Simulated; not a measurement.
# What each rung costs, and what it gives

Saddle point of CH₆FSSi (charge -1), singlet ([CH₅FSi ([F][CH2][SiH3]) + HS]⁻ → [CH₆FSSi ([F][SiH3][CH2][SH])]⁻; bonds formed: F1–Si3, C2–S4; bonds broken: F1–C2), PBE0-D4/def2-TZVPD structure:

```json
{"atom": "F1", "x (Å)": "-0.5711", "y (Å)": "-1.4240", "z (Å)": "-1.5801"}
{"atom": "C2", "x (Å)": "-0.7570", "y (Å)": "-0.5323", "z (Å)": "-0.0485"}
{"atom": "Si3", "x (Å)": "0.8639", "y (Å)": "0.1686", "z (Å)": "-0.5935"}
{"atom": "S4", "x (Å)": "-1.1150", "y (Å)": "0.6728", "z (Å)": "2.1260"}
{"atom": "H5", "x (Å)": "-0.8121", "y (Å)": "-1.4103", "z (Å)": "0.5720"}
{"atom": "H6", "x (Å)": "-1.6917", "y (Å)": "-0.0695", "z (Å)": "-0.3157"}
{"atom": "H7", "x (Å)": "0.7233", "y (Å)": "0.8836", "z (Å)": "-1.8935"}
{"atom": "H8", "x (Å)": "1.4788", "y (Å)": "1.1780", "z (Å)": "0.3281"}
{"atom": "H9", "x (Å)": "1.8924", "y (Å)": "-0.9029", "z (Å)": "-0.7163"}
{"atom": "H10", "x (Å)": "-0.0116", "y (Å)": "1.4360", "z (Å)": "2.1215"}
```

Barriers are electronic and count from the start structure reached by relaxing down the imaginary mode.

Basis: as named in each row; cores frozen in the correlated methods. B3LYP uses VWN-RPA correlation. Extrapolation: Hartree–Fock as exp(−7.88 √X), correlation as X^−2.97.

Times are rough, for one single point on 8 threads of a shared host (Intel Xeon 6975P-C).

The estimate by CCSD(T) at an estimated basis limit (MP2 extrapolated from triple and quadruple zeta, plus CCSD(T) − MP2 in triple zeta) is 18.79 kcal/mol.

```tsv
method	basis	time (s)	barrier (kcal/mol)	method less estimate
HF	STO-3G	under 1	78.07	59.29
PBE-D4	STO-3G	under 1	40.60	21.81
SPW92	def2-SVP	under 1	21.46	2.67
PBE-D4	def2-SVP	under 1	19.01	0.22
B3LYP-D4	6-31G	under 1	12.55	-6.24
PBE0-D4	def2-SVP	under 1	24.52	5.73
SPW92	def2-TZVPPD	under 1	15.56	-3.23
PBE-D4	def2-TZVPPD	under 1	13.46	-5.33
wB97M-V	def2-SVP	1	25.83	7.04
CCSD(T)	def2-SVP	1	25.48	6.69
BLYP-D4	def2-TZVPPD	1	10.02	-8.77
PBE0-D4	def2-TZVPPD	1	19.26	0.47
B3LYP-D4	def2-TZVPPD	1	15.05	-3.74
BHLYP-D4	def2-TZVPPD	1	20.27	1.48
CAM-B3LYP-D4	def2-TZVPPD	1	17.99	-0.79
r2SCAN-D4	def2-TZVPPD	2	14.84	-3.94
r2SCAN0-D4	def2-TZVPPD	2	19.64	0.85
RPA on PBE	def2-TZVPPD	2	16.19	-2.60
B2PLYP	def2-TZVPPD	2	15.65	-3.14
PBE-QIDH	def2-TZVPPD	2	21.12	2.33
wB97X-V	def2-TZVPPD	2	20.35	1.56
B97M-V	def2-TZVPPD	2	16.84	-1.95
wB97M-V	def2-TZVPPD	3	19.36	0.58
MP2	def2-QZVPPD	8	19.31	0.53
CCSD(T)	def2-TZVPPD	25	18.63	-0.16
```

All methods are single points on the PBE0-D4 structures.

T1 diagnostic: at most 0.019.

Labels in which every atom is bracketed show which atoms are joined, not bond orders.
